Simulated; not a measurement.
Hs2+, configuration [Rn] 5f14 6d5 7s1. All-electron calculation, scalar-relativistic Kohn-Sham, BLYP, spin-polarised, spherical densities, finite nucleus; open shells are filled with parallel spins first (spin-orbit coupling, left out, can overturn this in heavy ions); Fermi nuclear charge, rms radius 5.97 fm (estimated from 0.836 A^(1/3) + 0.57 fm). Program: a radial shooting solver on a logarithmic mesh with Libxc functionals.

Local quantities along the radius. ELF = 1/(1 + alpha^2) is the electron localisation function; alpha = (tau - tau_W)/tau_unif compares the Pauli kinetic energy density with that of the uniform gas (summed over spins). tau is taken from the large components.

r (bohr)	ELF	alpha
0.0008573	1.000	0.01646
0.001171	1.000	0.02095
0.0016	0.999	0.02798
0.002186	0.998	0.03977
0.002962	0.996	0.06048
0.004047	0.990	0.1028
0.005529	0.963	0.1969
0.007553	0.848	0.4227
0.01024	0.555	0.8955
0.01398	0.339	1.397
0.01911	0.448	1.111
0.02589	0.695	0.6628
0.03537	0.735	0.6011
0.04833	0.469	1.063
0.06602	0.384	1.265
0.08948	0.665	0.7104
0.1222	0.575	0.8593
0.167	0.347	1.371
0.2281	0.680	0.6856
0.3092	0.551	0.9027
0.4224	0.330	1.426
0.5771	0.647	0.7386
0.7884	0.503	0.9937
1.068	0.480	1.042
1.46	0.542	0.9196
1.994	0.519	0.9628
2.703	0.462	1.080
3.692	0.203	1.983
5.044	0.016	7.872
6.891	0.000	82.88

On this mesh the ELF has minima near r = 0.014, 0.056, 0.17, 0.36, 0.92 bohr, which separate the shells, and maxima near 0.030 (0.75), 0.11 (0.69), 0.27 (0.70), 0.58 (0.65), 1.5 (0.54).

The run behind this took 0.4 s (wall time) on one thread of Intel Xeon Platinum 8488C. The host was shared with other jobs, which can slow a run.
